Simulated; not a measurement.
All-electron atom: Po in [Xe] 4f14 5d9.5 6s2 6p4 6d0.5 (fractional occupations, a model configuration).

Calculated with a radial shooting solver on a logarithmic mesh with Libxc functionals: scalar-relativistic Kohn-Sham, BLYP, spin-polarised, spherical densities, point nucleus; open shells are filled with parallel spins first (spin-orbit coupling, left out, can overturn this in heavy ions).

Energy parts (hartree):
total: -22193.1921
kinetic: 25278.0832
electron-nucleus: -55538.9437
Hartree: 8471.2893
exchange-correlation: -403.6210

Orbitals (lengths in bohr, moments of r in powers of bohr; <r^-3> diverges for s and p1/2):
\begin{tabular}{lrrr}
orbital & occ. & eigenvalue (hartree) & <r^-3> \\ \hline
1s up & 1 & -3428.887 & - \\
1s down & 1 & -3428.886 & - \\
2s up & 1 & -619.0241 & - \\
2s down & 1 & -619.0213 & - \\
2p up & 3 & -527.9043 & 32590 \\
2p down & 3 & -527.9015 & 32590 \\
3s up & 1 & -150.3870 & - \\
3s down & 1 & -150.3853 & - \\
3p up & 3 & -124.4575 & 7632 \\
3p down & 3 & -124.4556 & 7632 \\
3d up & 5 & -98.86232 & 911.5 \\
3d down & 5 & -98.85980 & 911.5 \\
4s up & 1 & -35.12477 & - \\
4s down & 1 & -35.12119 & - \\
4p up & 3 & -26.63391 & 1903 \\
4p down & 3 & -26.63040 & 1903 \\
4d up & 5 & -17.06873 & 202.4 \\
4d down & 5 & -17.06473 & 202.4 \\
4f up & 7 & -6.56769 & 42.13 \\
4f down & 7 & -6.56297 & 42.14 \\
5s up & 1 & -6.52159 & - \\
5s down & 1 & -6.50562 & - \\
5p up & 3 & -4.09780 & 378.0 \\
5p down & 3 & -4.08005 & 378.5 \\
5d up & 5 & -1.40120 & 28.01 \\
5d down & 4.5 & -1.37926 & 28.17 \\
6s up & 1 & -0.75936 & - \\
6s down & 1 & -0.71968 & - \\
6p up & 3 & -0.31507 & 37.96 \\
6p down & 1 & -0.27552 & 36.96 \\
7s up & 0 & -0.06741 & - \\
7p up & 0 & -0.02522 & 1.436 \\
6d up & 0.5 & -0.01276 & 0.1581 \\
\end{tabular}

The highest occupied level is 6d up at -0.347 eV. The configuration is held as typed, so some empty levels lie below it. Spin moment in Bohr magnetons: 3.

Timing: the calculation behind this took 0.36 s of wall time on one thread (processor not recorded).
